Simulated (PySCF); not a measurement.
**Two-component Hartree-Fock for Rf⁵⁹⁺ (rutherfordium, charge +59)**

Start: [Kr] 4d9; 4d3/2 filled at m_j = -3/2, -1/2, +1/2, +3/2; 4d5/2 filled at m_j = -3/2, -1/2, +1/2, +3/2, +5/2. Calculated with PySCF 2.14 in an even-tempered Gaussian basis (16 s from 10 bohr⁻², ratio 2.8; 14 p from 13 bohr⁻², ratio 2.8; 9 d from 13 bohr⁻², ratio 2.8; 3 f from 56 bohr⁻², ratio 3): generalised Hartree-Fock with the X2C-1e Hamiltonian and a Gaussian nucleus; one run each with spin-orbit coupling (SO) switched off, then screened by Boettger's factors.

| spinor shell | electrons | ε, spin-free (eV) | ε, screened SO (eV) | weight of nominal j (screened SO) | rms radius, screened SO (bohr) |
| --- | --- | --- | --- | --- | --- |
| 1s1/2 | 2 | -161188.6 | -161008.6 | 1.000 | 0.0125 |
| 2s1/2 | 2 | -34467.6 | -34409.7 | 1.000 | 0.0508 |
| 2p1/2 | 2 | -27968.1 | -33416.0 | 1.000 | 0.0420 |
| 2p3/2 | 4 | -27968.1 | -26239.7 | 1.000 | 0.0532 |
| 3s1/2 | 2 | -11460.7 | -11441.4 | 1.000 | 0.130 |
| 3p1/2 | 2 | -9670.2 | -10990.8 | 1.000 | 0.122 |
| 3p3/2 | 4 | -9670.2 | -9231.5 | 1.000 | 0.144 |
| 3d3/2 | 4 | -8376.0 | -8568.8 | 1.000 | 0.123 |
| 3d5/2 | 6 | -8376.0 | -8237.1 | 1.000 | 0.128 |
| 4s1/2 | 2 | -5141.0 | -5134.3 | 1.000 | 0.268 |
| 4p1/2 | 2 | -4492.1 | -4931.3 | 1.000 | 0.264 |
| 4d3/2 | 4 | -3988.0 | -4051.6 | 0.999 | 0.284 |
| 4d5/2 | 5 | -3988.0 | -3941.6 | 1.000 | 0.294 |

Where does 4p3/2 lie, and what is the 4p spin-orbit splitting (screened SO)?

At -4343.2 eV, 588.03 eV above 4p1/2.

| quantity | spin-free | screened SO |
| --- | --- | --- |
| E (hartree) | -35776.03176 | -35984.27059 |
| M_J | 5/2 | 5/2 |
| ⟨J²⟩ | 8.750 | 8.750 |
| ⟨L²⟩ | 6.000 | 6.430 |
| ⟨S²⟩ | 0.750 | 1.181 |

Each row is a mean over spinors that exchange with the open shell spreads, by up to 21.723 eV (4p3/2).

Breit and QED terms are absent; they matter most for the inner s and p1/2 levels.

Densities and radii are taken from the X2C orbitals without a picture-change correction, which distorts them close to the nucleus.

Without spin-orbit coupling the j labels of p, d and f shells carry no meaning; the spin-free column gives the mean over the occupied spinors of each nl shell.
